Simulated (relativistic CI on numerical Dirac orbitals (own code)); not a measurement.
Calculated levels, Ac82+

Calculated at this level of theory: Dirac-Coulomb-Breit CI, KLI orbitals optimised for each configuration, model QED, unscaled Slater integrals (own radial code, finite nucleus).

Configuration list (outside the closed core 1s2): 2s2 2p3, 2s 2p4, 2p5, 2s2 2p2 3s, 2p4 3s, 2s2 2p2 3p, 2p4 3p, 2s2 2p2 3d, 2p4 3d, 2s 2p3 3s, 2s 2p3 3p, 2s 2p3 3d, 2s2 2p2 4s, 2s2 2p2 4p, 2s2 2p2 4d, 2s2 2p2 4f. Levels of other configurations are missing.

The lowest level is 2s2 2p3 2P°_3/2, with 49 % of that term; Hund's rules for 2s2 2p3 give 4S° with J = 3/2, of which the calculation keeps J, while another term leads.

```
No.  Configuration  Term    J   E (eV)    %  Next component (%)  Landé g     jj configuration (%)
  1        2s2 2p3   2P°  3/2      0.0   49              28 2D°    1.288              2p3/2 (100)
  2        2s2 2p3   4S°  3/2   3350.6   56              44 2D°    1.418      2p1/2 2p3/2^2 (100)
  3        2s2 2p3   2D°  5/2   3372.5  100                        1.142      2p1/2 2p3/2^2 (100)
  4        2s2 2p3   2P°  1/2   3446.0  100                        0.589      2p1/2 2p3/2^2 (100)
  5         2s 2p4    4P  5/2   3824.4   68               32 2D    1.416         2s 2p3/2^2 (100)
  6         2s 2p4    2S  1/2   3964.6   66               24 4P    1.946         2s 2p3/2^2 (100)
  7         2s 2p4    2P  3/2   3966.0   54               34 2D    1.152         2s 2p3/2^2 (100)
  8        2s2 2p3   2P°  3/2   6808.7   50              28 2D°    1.274             2p3/2^3 (99)
  9         2s 2p4    4P  3/2   7214.8   87                9 2D    1.576   2s 2p1/2 2p3/2^3 (100)
 10         2s 2p4    2D  5/2   7258.7   68               32 4P    1.265   2s 2p1/2 2p3/2^3 (100)
 11         2s 2p4    2P  1/2   7352.8   66               34 4P    1.316   2s 2p1/2 2p3/2^3 (100)
 12         2s 2p4    2D  3/2   7357.5   57               42 2P    0.978   2s 2p1/2 2p3/2^3 (100)
 13            2p5   2P°  3/2   7881.1   99                        1.281             2p3/2^3 (99)
 14         2s 2p4    4P  1/2  10733.8   42               34 2S    1.885         2s 2p3/2^4 (100)
 15            2p5   2P°  1/2  11273.6  100                        0.589      2p1/2 2p3/2^4 (100)
 16     2s2 2p2 3s    4P  1/2  12667.3   45               32 2S    1.974         2p1/2^2 3s (100)
 17     2s2 2p2 3p   2P°  1/2  12810.9   47              38 4D°    0.634      2p1/2^2 3p1/2 (100)
 18     2s2 2p2 3p   2P°  3/2  13816.3   36              19 4D°    1.312      2p1/2^2 3p3/2 (100)
 19     2s2 2p2 3d    2D  3/2  13926.1   44               32 4F    0.776      2p1/2^2 3d3/2 (100)
 20     2s2 2p2 3d    2D  5/2  14176.2   37               18 4D    1.179      2p1/2^2 3d5/2 (100)
 21     2s2 2p2 3s    4P  3/2  16044.7   88               10 2P    1.637     2p1/2 2p3/2 3s (100)
 22     2s2 2p2 3s    2P  1/2  16057.9   67               33 4P    1.278     2p1/2 2p3/2 3s (100)
 23     2s2 2p2 3s    2D  5/2  16063.4   66               34 4P    1.283     2p1/2 2p3/2 3s (100)
 24     2s2 2p2 3s    2D  3/2  16073.1   64               35 2P    0.927     2p1/2 2p3/2 3s (100)
 25     2s2 2p2 3p   4P°  1/2  16185.4   49              28 4D°    1.719  2p1/2 2p3/2 3p1/2 (100)
 26     2s2 2p2 3p   4D°  3/2  16191.1   54              23 2D°    1.106  2p1/2 2p3/2 3p1/2 (100)
 27     2s2 2p2 3p   2F°  5/2  16202.9   51              30 2D°    1.018  2p1/2 2p3/2 3p1/2 (100)
 28     2s2 2p2 3p   2P°  3/2  16266.8   43              25 2D°    1.281   2p1/2 2p3/2 3p1/2 (99)
 29      2s 2p3 3s   4P°  5/2  16467.3   49              24 6S°    1.559        2s 2p3/2 3s (100)
 30      2s 2p3 3s   2P°  3/2  16506.8   36              24 4S°    1.391         2s 2p3/2 3s (99)
```

Energies count from the lowest computed level; ° marks odd parity. Filled j subshells are mostly left out of the jj labels.

The mean weight of the leading LS term, summed over parents, in these 30 levels is 61 %, and that of the leading jj configuration (from the same eigenvectors) 100 %, so jj coupling describes them better and the LS labels are nominal.

At this charge energies of transitions that change n are usually good to better than 1 %, and those within a shell (Δn = 0) to a few per cent.

LS names give the leading component of a level, which can be under half, so a name can repeat, a term be missing and a line seem to break the LS rules.

Timing: the calculation behind this needed 1 s of wall time on one thread (processor not recorded).
